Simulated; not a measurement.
All-electron atom: S2+ in [He] 2s2 2p4 3s2 3p2 4f2 (not the ground configuration).

All-electron calculation, scalar-relativistic Kohn-Sham, TASK exchange with Perdew-Wang LDA correlation, spin-polarised, spherical densities, finite nucleus; open shells are filled with parallel spins first; meta-GGA in the generalised Kohn-Sham scheme; Fermi nuclear charge, rms radius 3.2611 fm. Program: a radial shooting solver on a logarithmic mesh with Libxc functionals.

Energy parts (eV):
| part | energy |
|---|---|
| total | -10399.680 |
| kinetic | 10437.080 |
| electron-nucleus | -23862.298 |
| Hartree | 3624.175 |
| exchange-correlation | -598.636 |

Orbitals (lengths in bohr, moments of r in powers of bohr):
| orbital | occ. | eigenvalue (eV) | <1/r> | <r> | <r^2> |
|---|---|---|---|---|---|
| 1s up | 1 | -2552.032 | 15.64 | 0.09708 | 0.01269 |
| 1s down | 1 | -2544.563 | 15.69 | 0.09666 | 0.01258 |
| 2s up | 1 | -316.6381 | 3.252 | 0.4547 | 0.2448 |
| 2s down | 1 | -305.4746 | 3.210 | 0.4577 | 0.2477 |
| 2p up | 3 | -265.2364 | 3.155 | 0.4086 | 0.2060 |
| 2p down | 1 | -249.3234 | 3.098 | 0.4164 | 0.2140 |
| 3s up | 1 | -67.9534 | 1.049 | 1.334 | 2.024 |
| 3s down | 1 | -61.9140 | 1.004 | 1.377 | 2.157 |
| 3p up | 2 | -53.7366 | 0.9786 | 1.385 | 2.209 |
| 4f up | 2 | -6.6822 | 0.2246 | 5.085 | 28.93 |

The highest occupied level is 4f up at -6.682 eV. Summed over all electrons, <r^2> = 67.80 bohr^2, which gives a Langevin (diamagnetic) susceptibility term of -53.7 x 10^-6 cm^3/mol. Spin moment in Bohr magnetons: 6. The spin density at the nucleus is -2.538 e/bohr^3 (1s -8.940, 2s 4.335, 3s 2.067).

Empty levels of this run are not shown, since the potential may be unsettled where no density lies.

Cost: the calculation behind this took 0.21 s of wall time on one thread (processor not recorded).
